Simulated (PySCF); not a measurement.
Choosing a molecule for a target property.

All species are isolated and taken at one optimised geometry, non-relativistic unless stated. Electronic properties by PySCF.

The conformers computed, where there is a choice (atom-mapped SMILES and torsion angles):
- `[CH2-:1][C:2]([CH3:3])/[CH:4]=[CH:5]\[S:6][CH:7]([F:8])[F:9]`: C1–C2–C4–C5 -178°, C4–C5–S6–C7 90°, C5–S6–C7–F8 -128°
- `[CH3:1]/[N:2]=[CH:3]/[C:4](=[O:5])[CH:6][SH:7]`: N2–C3–C4–O5 180°, C3–C4–C6–S7 180°, H–S7–C6–C4 0°
- `[F:1][CH2:2][Si@@:3]1([SH:4])[CH:5][CH2:6][CH2:7]1`: F1–C2–Si3–S4 179°, H–S4–Si3–C2 -176°
- `[CH2:1][NH:2][CH:3]([CH3:4])[CH3:5]`: C1–N2–C3–C4 73°

Question: Wanted: smallest rotational constant below 0.94 GHz (GFN2-xTB) and isotropic g value below 2.0025 (unrestricted B3LYP/pcH-1, mean-field spin–orbit), at GFN2-xTB geometries. Which candidate meets both?
A. `[CH2]NC(C)C` [radical]
B. `FC[Si@@]1(S)[CH]CC1` [radical]
C. `[C](F)(F)Cl` [radical]
D. `C/N=C/C(=O)[CH]S` [radical]
E. `[CH2-][C](C)/C=C\SC(F)F` [radical]

Answer: E. Computed values:
```
                          species  smallest rotational constant  isotropic g value
[CH2-][C](C)/C=C\SC(F)F [radical]                     0.624 GHz            2.00185
       C/N=C/C(=O)[CH]S [radical]                     0.891 GHz            2.00691
    FC[Si@@]1(S)[CH]CC1 [radical]                     0.990 GHz            2.00222
            [CH2]NC(C)C [radical]                     2.832 GHz            2.00283
            [C](F)(F)Cl [radical]                     3.457 GHz            2.00469
```

Cost: 5 timed runs behind this (inputs of 4 to 17 atoms) took 15 s to 2.2 min of wall time each (median 54 s), on one thread of various Arm Neoverse processors. The hosts were shared with other jobs, which can slow a run.
